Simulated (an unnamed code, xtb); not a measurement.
PBE-D3(BJ) against CCSD(T) for SeH2, multiplicity 1. Each level is taken at its own relaxed geometries (xtb for GFN-FF, GFN2-xTB; the unnamed code for the rest; where no basis is named, def2-TZVP; correlated levels with the program's default frozen cores; DFT functionals carry a dispersion term only where D3 is named; B3LYP without a tag has the VWN-RPA local term).

The structure compared is the lowest at CCSD(T) among those that both levels reach and that pass the checks made (modes over 15 cm⁻¹, clear bonding, no singlet with degenerate open orbitals and, where defined, T1 under 0.022 for singlets or 0.03 for open shells and <S²> within 0.1 of the pure value). Its geometry at CCSD(T):

```xyz
3

Se     0.0000     0.0000    -0.6824
H      1.0499     0.0000     0.3411
H     -1.0499     0.0000     0.3411
```
Charge 0, spin multiplicity 1.

```json
[
 {"quantity": "mean Se–H bond (Å)", "GFN-FF": "1.447", "GFN2-xTB": "1.437", "BLYP/6-31G*": "1.495", "B3LYP/6-31G*": "1.480", "HF/STO-3G": "1.440", "HF": "1.454", "PBE-D3(BJ)": "1.480", "CCSD(T)": "1.466", "PBE-D3(BJ) − CCSD(T)": "+0.014"},
 {"quantity": "highest mode (cm⁻¹)", "GFN-FF": "-", "GFN2-xTB": "2122", "BLYP/6-31G*": "2332", "B3LYP/6-31G*": "2425", "HF/STO-3G": "2916", "HF": "2584", "PBE-D3(BJ)": "2377", "CCSD(T)": "2470", "PBE-D3(BJ) − CCSD(T)": "-93"},
 {"quantity": "harmonic zero-point energy (kcal/mol)", "GFN-FF": "-", "GFN2-xTB": "7.44", "BLYP/6-31G*": "8.14", "B3LYP/6-31G*": "8.46", "HF/STO-3G": "10.30", "HF": "9.04", "PBE-D3(BJ)": "8.24", "CCSD(T)": "8.59", "PBE-D3(BJ) − CCSD(T)": "-0.35"}
]
```

A dash: that level gave no like point that passes the checks, or, for GFN-FF, its modes and saddle points are not compared.

The ab initio and DFT runs are restricted. Only some starts were tried; other isomers or loose complexes may lie lower. Modes are matched by rank, not by symmetry. 

CCSD(T) is a level with limits of its own, so these are differences from it and not errors. Atoms up to krypton are treated without relativity. Differences are taken before rounding.
GFN-FF builds its bonding topology from the geometry at which each relaxation starts.
Bonds are judged by distance (1.2 times the sum of covalent radii, 1.32 for bridging hydrogen, 1.5 where pieces are held stiffly; atoms across a flat four-ring of two O, N, S or halogen bridges, and doubly bridged s-block atoms, are not joined).
